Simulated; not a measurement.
Species: the mercury ion Hg+. Configuration: [Xe] 4f14 5d10 6s0.5 6p0.5 (fractional occupations, a model configuration). Method: scalar-relativistic Kohn-Sham, BLYP, spin-unpolarised, spherical densities, finite nucleus; Fermi nuclear charge, rms radius 5.4648 fm; computed with a radial shooting solver on a logarithmic mesh with Libxc functionals.

Normalised radial functions P(r) = r R(r), r in bohr:

```
   r/bohr * 5s, o 4f, + 7s (the largest magnitude, 1.47, reaches the edge; | marks zero, & curves that meet)
 0.003848                             &   *
 0.005341                             o+  *
 0.007474                             o+  *
  0.01038                             &   *
   0.0144                             & *
  0.01999                             &
  0.02798                          *  &
  0.03884                       *    +o
  0.05392                       *    +|o
  0.07485                            *+ o
   0.1047                             |+   o*
   0.1454                             |+       * o
   0.2018                             &                 o
   0.2802                 *          +|                        o
   0.3921                    *       +|                          o
   0.5443                             |+       *            o
   0.7556                             | +           o        *
    1.057                             +     o            *
    1.468                         +   | o     *
    2.038                         +   o *
    2.828                            +&
    3.958                             &    +
    5.494                             &       +
    7.627                             &      +
    10.59                             &  +
    14.82                             &+
    20.57                             &
```

5s: eigenvalue -128.07 eV, 4 radial nodes at r = 0.0194, 0.0782, 0.203, 0.469 bohr, <r> = 0.901 bohr, 90 % of the charge inside 1.29 bohr. 4f: eigenvalue -105.76 eV, 0 radial nodes, <r> = 0.483 bohr, 90 % of the charge inside 0.772 bohr. 7s (empty): eigenvalue -3.953 eV, 6 radial nodes at r = 0.0194, 0.0780, 0.201, 0.454, 1.06, 2.99 bohr, <r> = 6.48 bohr, 90 % of the charge inside 9.34 bohr.

Run time: the run behind this needed 0.14 s on one thread (processor not recorded).
